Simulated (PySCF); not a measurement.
# How the functional moves excitation energies

Species: CBrF3.
SMILES: `FC(F)(F)Br`

Linear-response calculations in the def2-SVPD basis (PySCF; singlets by full response, triplets Tamm–Dancoff, core orbitals frozen in the response; HF means time-dependent Hartree–Fock). 'Strongest' is the level of largest summed f among the singlets computed (10 roots, of which the last may lack a degenerate partner); it can jump between rows when another state enters that window. S1 is the lowest singlet of each run and needn't be the same state throughout; f(S1) is that of one state. Isolated species at its PBE0-D3(BJ)/def2-SVP geometry, gas phase. The LDA/def2-SVPD calculation is non-relativistic and has no spin–orbit coupling, an omission that weighs most on bromine.

| functional | kind | S1 (eV) | f(S1) | strongest (eV) | T1 (eV) | HOMO (eV) | gap (eV) | ionisation energy, ΔSCF (eV) |
| --- | --- | --- | --- | --- | --- | --- | --- | --- |
| LDA | LDA | 6.08 | 0.000 | 8.15 | 5.42 | -8.00 | 5.66 | 11.99 |
| PBE | GGA | 6.10 | 0.000 | 8.02 | 5.36 | -7.82 | 5.72 | 11.70 |
| B3LYP | global hybrid, 20% exact exchange | 6.21 | 0.000 | 8.47 | 5.45 | -8.97 | 7.51 | 11.98 |
| PBE0 | global hybrid, 25% exact exchange | 6.38 | 0.000 | 8.77 | 5.56 | -9.25 | 8.11 | 11.94 |
| BHandHLYP | global hybrid, 50% exact exchange | 6.49 | 0.000 | 9.08 | 5.66 | -10.51 | 10.30 | 11.99 |
| CAM-B3LYP | range-separated hybrid | 6.26 | 0.000 | 8.77 | 5.48 | -10.65 | 10.51 | 12.06 |
| LC-wPBE | range-separated hybrid | 6.40 | 0.000 | 9.33 | 5.56 | -12.07 | 13.14 | 12.04 |
| HF | Hartree–Fock | 6.96 | 0.000 | 10.61 | 5.96 | -12.49 | 14.27 | not settled |

**Question.** What does wB97X-D (range-separated hybrid) give?

**Answer.** S1 (eV) 6.35, f(S1) 0.000, strongest (eV) 8.99, T1 (eV) 5.60, HOMO (eV) -11.17, gap (eV) 11.79, ionisation energy, ΔSCF (eV) 12.00. S1 runs from 6.08 eV (LDA) to 6.96 eV (HF), a spread of 0.88 eV, while the orbital gap spreads over 8.6 eV. Along PBE (0%), B3LYP (20%), PBE0 (25%), BHandHLYP (50%), HF (100%) S1 rises with the share of exact exchange. −ε(HOMO) comes closest to its own ΔSCF ionisation energy with LC-wPBE (+0.03 eV) and misses most with LDA (-3.99 eV). 'Not settled' means that the ion's SCF failed to converge or may have ended in another state than the lowest.

Cost: 9 timed runs behind this (inputs of 5 atoms) took 5.7 to 38 s of wall time each (median 21 s), on one thread of Arm Neoverse V2 (where recorded). Among them: TDDFT HF/def2-SVPD, 5.7 s; TDDFT BHandHLYP/def2-SVPD, 17 s; TDDFT wB97X-D/def2-SVPD, 19 s; TDDFT LC-wPBE/def2-SVPD, 23 s; TDDFT B3LYP/def2-SVPD, 25 s; TDDFT PBE/def2-SVPD, 38 s. Each time covers all that its run computed. Some hosts were shared with other jobs, which can slow a run.
